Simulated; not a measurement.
Reactions of H$_{4}$O$_{2}$Si$_{2}$ (`O[Si]O[SiH3]`).

Gas-phase electronic energies from the program, PBE0-D4/def2-TZVP geometries. CBS: MP2 limit from def2 TZ/QZ plus the TZ coupled-cluster correction, frozen cores. Small cases extrapolate CCSD(T) itself. DFT in def2-TZVPP. No spin–orbit coupling; open shells (•) take unrestricted orbitals. Spin–orbit coupling would lower the free atoms: a little for O, Si. For Ge, Se outer-core shells are correlated without core-valence functions, so the limit isn't a true one: a few kJ/mol of doubt a bond, and 10 to 20 or more in all where bonds break to atoms. Scalar relativity is left out up to krypton. One conformer a species, not always the lowest.

```tsv
reaction	B2PLYP (eV)	ωB97X-V (eV)	CCSD(T)/CBS(def2) (eV)
`O[Si]O[SiH3]` + CH₃SH → `CS[Si]O[SiH3]` + H₂O	0.57	0.57	0.47
`O[Si]O[SiH3]` + H₂S → `O[Si]S` + `O[SiH3]`	0.73	0.73	0.71
`O[Si]O[SiH3]` + `[OH][GeH2][F]` → `[OH][GeH]([F])[SiH3]` + `O[Si]O`	0.90	0.85	0.86
`O[Si]O[SiH3]` + H–F → `F[Si]O[SiH3]` + H₂O	-0.41	-0.42	-0.40
`O[Si]O[SiH3]` + H₂ → `[SiH]O[SiH3]` + H₂O	1.58	1.56	1.53
`O[Si]O[SiH3]` + NH₃ → `N[Si]O` + `O[SiH3]`	0.63	0.62	0.63
`O[Si]O[SiH3]` → 4 H• + 2 O• + 2 Si•	29.79	30.25	30.30
`O[Si]O[SiH3]` + `[NH2][GeH3]` → `[SiH3][NH][GeH3]` + `O[Si]O`	0.47	0.43	0.43
`O[Si]O[SiH3]` + `[OH][GeH]([SH])[CH2]F` → `[SiH3]O[Si]S` + `[OH][GeH]([OH])[CH2]F`	0.68	0.69	0.68
`O[Si]O[SiH3]` + `[SiH3]C[SeH]` → `[SiH3]C[Se][SiH3]` + `O[Si]O`	0.47	0.42	0.38
```

Largest T1 diagnostic: 0.015, for `O[Si]S`.

Extrapolated directly: `O[Si]O[SiH3]` → 4 H• + 2 O• + 2 Si•.

Wall times of runs on species here (2 to 12 atoms): PBE0-D4/def2-TZVPP single point (23 runs), 0.05 to 4.4 s each; wB97X-V/def2-TZVPP single point (23 runs), 0.15 to 12 s each; PBE0-D4/def2-TZVP relaxation (23 runs), 0.15 s to 5.1 min each; PBE0-D4/def2-TZVP vibrational analysis (20 runs), 0.15 s to 2.4 min each. They ran on 2 to 4 threads of various AMD EPYC, Arm Neoverse and Intel Xeon processors (where recorded). Some hosts were shared, so the times are rough. The program was a development build.
